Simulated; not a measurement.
Values are calculated unless marked as measured or tabulated.
Species: Hs III. Configuration: [Rn] 5f14 6d5 7s1. Code: a radial shooting solver on a logarithmic mesh with Libxc functionals. Model: Dirac Kohn-Sham, BLYP, spin-unpolarised, spherical densities, finite nucleus; open shells fill j = l - 1/2 first; Fermi nuclear charge, rms radius 5.97 fm (estimated from 0.836 A^(1/3) + 0.57 fm).

X-ray form factor f0, the Fourier transform of the density (f0(0) = 106):

sin(theta)/lambda (1/angstrom)  f0 (electrons)
0.05                                   104.892
0.1                                    101.850
0.15                                    97.536
0.2                                     92.636
0.25                                    87.631
0.3                                     82.778
0.4                                     73.911
0.5                                     66.295
0.6                                     59.868
0.8                                     49.935
1                                       42.802
1.25                                    36.309
1.5                                     31.308
2                                       23.479

Time and hardware: the calculation behind this needed 0.2 s (wall time) on one thread (processor not recorded).
